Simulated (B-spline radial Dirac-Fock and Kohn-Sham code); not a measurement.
## Auger decay of the N4 hole in Fm²⁺

System: the Fm²⁺ ion, configuration [Rn] 5f12, inside a Watson sphere of charge -2 and radius 2.2 Å (a model of the Madelung potential; inside it an electron's potential energy is raised by 13.1 eV).

Method: a relativistic independent-particle model: LDA orbitals of the hole state, radiative multipoles to third order, Auger rates from the Coulomb interaction with a continuum orbital, Dirac-Fock energies. Computed with a radial B-spline solver. Kinetic energies are configuration averages from the vacuum level; the two-hole energies are estimated from single-hole states.

```tsv
transition	kinetic energy (eV)	width (meV)	share (%)
N4-N7O1	–	50.4	0.8
N4-N5O6	37.58	44.0	0.7
N4-N5O7	39.88	58.0	0.9
N4-N6O2	–	781	12.5
N4-N7O2	–	102	1.6
N4-N6O3	–	876	14.0
N4-N7O3	–	57.6	0.9
N4-N6O4	–	879	14.0
N4-N6O5	–	912	14.6
N4-N7O4	–	924	14.8
N4-N7O5	–	37.8	0.6
N4-N6P1	–	166	2.7
N4-N6P2	–	128	2.0
N4-O1O4	434.2	81.5	1.3
N4-N6P3	–	116	1.9
N4-N6O6	–	78.3	1.3
N4-N6O7	–	72.1	1.2
N4-O2O4	520.0	61.0	1.0
N4-O1O6	585.5	20.6	0.3
N4-O3O4	613.3	123	2.0
N4-O4O4	737.7	82.2	1.3
N4-O4O5	751.7	159	2.5
N4-O4O6	889.6	74.5	1.2
N4-O4O7	891.0	102	1.6
```

A dash stands for an energy that rests on an unreliable hole state.

Coster-Kronig rates are the weakest part of this model and often come out 1.5 to 2.5 times too large. The listed channels hold 96 % of the non-radiative rate. Summed by principal shells, of 6.26 eV in all: NNO 78.3 %, NOO 13.4 %, NNP 7.4 %, NOP 0.9 %.
